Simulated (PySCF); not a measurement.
Screening by computed properties: pick the candidate that meets the target.

All species are isolated and taken at one optimised geometry, non-relativistic unless stated. Electronic properties by PySCF.

The conformers computed, where there is a choice (atom-mapped SMILES and torsion angles):
- `[CH:1]#[C:2][SiH2:3]/[C:4](=[CH:5]/[C:6]#[N:7])[C:8](=[CH2:9])[CH3:10]`: C2–Si3–C4–C5 98°, Si3–C4–C8–C9 -132°
- `[H]/[N:10]=[CH:9]/[C:7]([O:6][Si@H:3]([C:2]#[CH:1])[O:4][CH3:5])=[CH2:8]`: C2–Si3–O4–C5 58°, C2–Si3–O6–C7 -62°, Si3–O6–C7–C8 -176°, O6–C7–C9–N10 -178°
- `[CH2:1]=[N:2][Si@@:3]([NH2:4])([PH2:5])[n:6]1[cH:7][cH:8][cH:9][cH:10]1`: C1–N2–Si3–N4 131°, N2–Si3–N6–C7 53°, H–N4–Si3–N2 174°, H–N4–Si3–N2 37°, H–P5–Si3–N2 -47°, H–P5–Si3–N2 46°
- `[CH:1]#[C:2][C:3](=[CH2:4])[C:5](=[CH2:6])[SiH2:7][CH2:8][C:9]#[N:10]`: C2–C3–C5–C6 2°, C3–C5–Si7–C8 180°, C5–Si7–C8–C9 179°

Question: Wanted: dipole moment above 3.8 D (PBE0/pcSseg-1) and HOMO–LUMO gap above 5.5 eV (PBE0/pcSseg-1), at GFN2-xTB geometries. Which candidate meets both?
A. `C#C[SiH2]/C(=C/C#N)C(=C)C`
B. `[H]/N=C/C(=C)O[Si@H](C#C)OC`
C. `C#CC(=C)C(=C)[SiH2]CC#N`
D. `C=N[Si@@](N)(P)n1cccc1`

Answer: C. Computed values:
```
                    species  dipole moment  HOMO–LUMO gap
     C=N[Si@@](N)(P)n1cccc1         1.85 D        5.05 eV
[H]/N=C/C(=C)O[Si@H](C#C)OC         3.51 D        5.43 eV
  C#C[SiH2]/C(=C/C#N)C(=C)C         4.07 D        5.30 eV
    C#CC(=C)C(=C)[SiH2]CC#N         4.54 D        5.56 eV
```

Cost: 4 timed runs behind this (PBE0/pcSseg-1 NMR shielding; inputs of 19 to 20 atoms) needed 45 s to 1.7 min of wall time each, on one thread of Arm Neoverse N1 or Arm Neoverse V2. The hosts were shared, so the times are rough.
